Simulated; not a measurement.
Species: Po66+. Configuration: [Ar] (the NIST ground configuration).

All-electron calculation, Dirac Kohn-Sham, PBE, spin-unpolarised, spherical densities, point nucleus. Program: a radial shooting solver on a logarithmic mesh with Libxc functionals.

Energy parts (eV):
| part | energy |
|---|---|
| total | -470740.40 |
| kinetic | 573273.16 |
| electron-nucleus | -1086178.16 |
| Hartree | 47942.90 |
| exchange-correlation | -5778.31 |

Orbitals (lengths in bohr, moments of r in powers of bohr; <r^-3> diverges for s and p1/2; r(90%) holds 90 % of the orbital's charge):
| orbital | occ. | eigenvalue (eV) | <r^4> | <r^2> | r(90%) | <r^-3> |
|---|---|---|---|---|---|---|
| 1s1/2 | 2 | -98480.70 | 3.128e-07 | 0.0003351 | 0.0285 | - |
| 2s1/2 | 2 | -22011.19 | 0.00004253 | 0.004925 | 0.101 | - |
| 2p1/2 | 2 | -21408.17 | 0.00002485 | 0.003450 | 0.0878 | - |
| 2p3/2 | 4 | -18912.19 | 0.00004065 | 0.004577 | 0.0995 | 25950 |
| 3s1/2 | 2 | -8630.999 | 0.001211 | 0.02860 | 0.231 | - |
| 3p1/2 | 2 | -8401.921 | 0.001006 | 0.02550 | 0.222 | - |
| 3p3/2 | 4 | -7747.712 | 0.001389 | 0.03022 | 0.240 | 7309 |
| 3d3/2 | 0 | -7444.437 | 0.0008104 | 0.02202 | 0.211 | 1322 |
| 3d5/2 | 0 | -7296.548 | 0.0008918 | 0.02326 | 0.216 | 1070 |
| 4s1/2 | 0 | -4526.030 | 0.01399 | 0.1007 | 0.422 | - |

The highest occupied level is 3p3/2 at -7747.7 eV. The density falls to 0.001 e/bohr^3 at r = 0.51 bohr. For comparison, the ionisation energy in NIST's Atomic Spectra Database is 7810 eV (theoretical). In exact Kohn-Sham theory the highest level is minus the ionisation energy; the functional's error, spin-orbit coupling or QED terms that a run lacks, the filling of open shells and the uncertainty of a tabulated value can all part the two. Summed over all electrons, <r^2> = 0.2648 bohr^2, which gives a Langevin (diamagnetic) susceptibility term of -0.21 x 10^-6 cm^3/mol.

The calculation behind this took 0.1 s of wall time on one thread (processor not recorded).
